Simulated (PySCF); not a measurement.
# Two-component Hartree-Fock for Ds(78+) (darmstadtium, charge +78)

Start: [Ar] 3d10 4s2 4p2; 4p1/2 filled at m_j = -1/2, +1/2. Calculated with PySCF 2.14 in an even-tempered Gaussian basis (15 s from 18 bohr⁻², ratio 2.8; 14 p from 23 bohr⁻², ratio 2.8; 9 d from 41 bohr⁻², ratio 2.8; 4 f from 92 bohr⁻², ratio 3): generalised Hartree-Fock with the X2C-1e Hamiltonian and a Gaussian nucleus; spin-orbit coupling (SO) screened by Boettger's factors.

| spinor shell | electrons | ε, screened SO (eV) | weight of nominal j (screened SO) | rms radius, screened SO (bohr) |
| --- | --- | --- | --- | --- |
| 1s1/2 | 2 | -188502.0 | 1.000 | 0.0112 |
| 2s1/2 | 2 | -42624.3 | 1.000 | 0.0459 |
| 2p1/2 | 2 | -41583.5 | 1.000 | 0.0375 |
| 2p3/2 | 4 | -31790.1 | 1.000 | 0.0497 |
| 3s1/2 | 2 | -15260.5 | 1.000 | 0.118 |
| 3p1/2 | 2 | -14799.1 | 1.000 | 0.110 |
| 3p3/2 | 4 | -12317.4 | 1.000 | 0.132 |
| 3d3/2 | 4 | -11651.7 | 1.000 | 0.113 |
| 3d5/2 | 6 | -11206.5 | 1.000 | 0.118 |
| 4s1/2 | 2 | -7394.4 | 1.000 | 0.244 |
| 4p1/2 | 2 | -7214.2 | 1.000 | 0.235 |

```
   quantity   screened SO
E (hartree)  -38942.36697
        M_J             0
       ⟨J²⟩         0.000
       ⟨L²⟩         1.572
       ⟨S²⟩         1.572
```

Breit and QED terms are absent; they matter most for the inner s and p1/2 levels.

Densities and radii are taken from the X2C orbitals without a picture-change correction, which distorts them close to the nucleus.

The PySCF run behind this needed 27 s on one thread of AMD EPYC 7R43. The host was shared with other jobs. Work shared with other runs, such as the integrals, isn't counted.
